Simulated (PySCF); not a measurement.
Constitutional and geometric isomers with formula C2H8B2. Isolated molecules, 0 K electronic values unless said otherwise. One relaxed conformer stands for each flexible species; it need not be the lowest. Strings in code marks are SMILES.

Calculation: ωB97X-D3(BJ)/def2-TZVP // B3LYP-D3(BJ)/def2-TZVP in PySCF 2.14.0. All candidates: neutral, multiplicity 1. Delta-SCF ions had no search for a lower state. Excitations are Tamm–Dancoff values on a coarser integration grid. The basis has no diffuse functions, so Rydberg states are missing or too high.

```
Quantity                                   Value
--------------------------------------  --------
vertical ionisation energy (Delta-SCF)  11.14 eV
T1 excitation (TDA)                      5.38 eV
HOMO–LUMO gap                           11.83 eV
```

### Question
Which member has these values?
A) `BC(B)C`
B) `BCCB`
C) `CBBC` (C–B–B–C torsion 90°)
D) `BBCC`

### Answer
B, `BCCB`. The others give `BC(B)C`: 11.04 eV, 5.01 eV, 11.45 eV; `CBBC` (C–B–B–C torsion 90°): 10.00 eV, 4.43 eV, 11.23 eV; `BBCC`: 10.48 eV, 4.26 eV, 11.12 eV
